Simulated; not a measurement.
Spin states of ReH4, started tetrahedral. Each multiplicity (2, 4) was relaxed separately from this start (or a copy with other small noise):

```xyz
5

Re     0.0051    -0.0006     0.0131
H      0.0194    -0.0376     1.8460
H      1.6744     0.0225    -0.6326
H     -0.8480     1.4600    -0.6229
H     -0.8509    -1.4444    -0.6036
```

Charge 0. Energies are electronic, without zero-point terms. Only these multiplicities were tried. The multiplicity alone is fixed; the spatial state is the one that the search reached.

### Question
What spin state does r2SCAN/def2-TZVP with def2 ECPs (unrestricted) prefer here?

### Answer
Doublet < quartet. The doublet lies lowest; the quartet follows 1.8 kcal/mol above it (close enough that another functional may reverse it).

```csv
state,ΔE (kcal/mol),<S²>,point group,bonding,Hessian
doublet,0.0,0.76,D2d,"same bonds, tetrahedral",minimum
quartet,1.8,3.78,C3v,"same bonds, four-coordinate with largest angles of 134° and 134°",minimum
```

- doublet: distances Re1–H2 1.641 Å, Re1–H3 1.641 Å, Re1–H4 1.641 Å, Re1–H5 1.641 Å; angles at Re1 108, 108, 108, 108, 112, 112°.
- quartet: distances Re1–H2 1.762 Å, Re1–H3 1.653 Å, Re1–H4 1.653 Å, Re1–H5 1.653 Å; angles at Re1 77, 77, 77, 134, 134, 134°.

Spin–orbit coupling is left out, which matters for heavy atoms.
